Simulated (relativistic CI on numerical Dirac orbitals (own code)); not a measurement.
## Sensitivity of the levels of Rf67+ to α and to the nuclear radius

Calculated at this level of theory: Dirac-Coulomb-Breit CI, separate exchange-only KLI orbitals for each configuration, derivatives by finite differences, unscaled Slater integrals, QED left out (own radial code, finite nucleus).

Configurations in the expansion (outside the closed core [Ar] 3d10): 4s²4p⁶4d, 4s²4p⁶4f, 4s²4p⁵4d², 4s²4p⁵4d4f, 4s4p⁶4d², 4s4p⁶4d4f. Double excitations out of closed p, d and f shells are left out; levels of such configurations are missing from the list, as are those of other unlisted configurations, and high levels can miss mixing partners.

With x = (α/α₀)² − 1 an excitation energy changes as ω = ω₀ + qx; K = 2q/ω₀ is the relative enhancement. Terms are leading LS components, so labels can repeat. The field-shift factor is F = δν/δ⟨r²⟩ for the transition from the lowest level.

Lowest level 4s²4p⁶4d ²D3/2.

```tsv
Level	ω₀ (cm⁻¹)	q (cm⁻¹)	F (GHz/fm²)
4s²4p⁶4d ²D5/2	911435	954300	152
4s²4p⁵4d² ⁴D°3/2	2166702	193000	183
4s²4p⁵4d² ⁴D°1/2	2196882	214500	191
4s²4p⁵4d² ⁴F°5/2	2217608	198700	182
4s²4p⁵4d² ²G°7/2	2229082	190300	175
4s²4p⁵4d² ²P°3/2	2349869	206200	187
4s²4p⁵4d² ⁴D°5/2	3036649	1.142e+06	331
4s²4p⁵4d² ⁴G°9/2	3074867	1.142e+06	321
4s²4p⁵4d² ⁴F°7/2	3089816	1.148e+06	329
4s²4p⁵4d² ⁴D°3/2	3118967	1.152e+06	337
4s²4p⁵4d² ⁴P°5/2	3123266	1.149e+06	334
4s²4p⁵4d² ²H°11/2	3135066	1.141e+06	321
4s²4p⁵4d² ²G°7/2	3143333	1.142e+06	334
4s²4p⁵4d² ²S°1/2	3174130	1.146e+06	337
4s²4p⁵4d² ²G°7/2	3208426	1.147e+06	342
4s²4p⁵4d² ⁴D°5/2	3212281	1.145e+06	338
4s²4p⁵4d² ⁴S°3/2	3232952	1.151e+06	343
4s²4p⁵4d² ²G°9/2	3241309	1.144e+06	339
4s²4p⁵4d² ²F°5/2	3283028	1.079e+06	361
4s²4p⁵4d² ²D°3/2	3411639	1.185e+06	296
4s²4p⁵4d² ²P°1/2	3480664	1.155e+06	318
4s²4p⁶4f ²F°5/2	3703073	1.066e+06	378
4s²4p⁶4f ²F°7/2	3768996	1.365e+06	451
```

At this charge energies of transitions that change n are usually good to better than 1 %, and those within a shell (Δn = 0) to a few per cent.

(1) Which transition from the lowest level has the largest |K|?

Results:

(1) 4s²4p⁶4d ²D5/2 at 911435 cm⁻¹, K = 2.09.
